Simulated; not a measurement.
Consider the isomerisation: `[OH][Al]1[CH2][SiH]1O` → `O=[C]([SiH3])[AlH][OH]`.

Computed with an electronic-structure code on PBE0-D4/def2-TZVP structures; ΔE is electronic, products minus reactants. CBS: MP2 limit from def2 TZ/QZ plus the TZ coupled-cluster correction, frozen cores. Functionals use def2-TZVPP. One conformer a species, not always the lowest.

CCSD(T)/CBS gives +33.4 kcal/mol.

(1) Another level gave +29.3 kcal/mol. Which?
A. LC-ωPBE/def2-TZVPP
B. RPA@PBE/def2-TZVPP
C. PBE/def2-TZVPP
D. revPBE-D4/def2-TZVPP

(2) What do rigid-rotor, harmonic-oscillator terms from PBE0-D4/def2-TZVP frequencies (298.15 K, 1 bar) make of the CCSD(T)/CBS value? (Estimate.)

Largest T1 diagnostic among the species: 0.016.

Results:

(1) D. revPBE-D4 29.3, LC-ωPBE 34.2, PBE 32.7, RPA@PBE/def2-TZVPP 26.7 kcal/mol.

(2) The calculation gave: ΔZPE = -5.3 kcal/mol, ΔH = +28.4 kcal/mol, ΔS = 21 J/(mol·K), ΔG = +26.9 kcal/mol. Modes under 50 cm⁻¹ make the entropy rough.

In def2-TZVPP, CCSD(T) changes the Hartree–Fock value by +9.0 kcal/mol (the triples alone add +0.4 kcal/mol) and MP2 changes it by +13.1 kcal/mol. From PBE to PBE0 (25 % exact exchange), in def2-TZVPP and without D4, ΔE moves by +2.9 kcal/mol.

CCSD(T)/CBS has its own doubt, a few kJ/mol and more with outer-core shells, so smaller differences from it don't rank the levels.

Wall-clock times of runs on species here (10 atoms): revPBE-D4/def2-TZVPP single point (2 runs), 1.1 to 1.4 s each; LC-wPBE/def2-TZVPP single point (2 runs), 1.4 to 1.9 s each; PBE0-D4/def2-TZVP relaxation (2 runs), 18 to 25 s each; PBE0-D4/def2-TZVP vibrational analysis (2 runs), 73 to 88 s each. They ran on 4 threads of Intel Xeon 6975P-C or Intel Xeon Platinum 8488C. The hosts were shared, and the program was a development build.
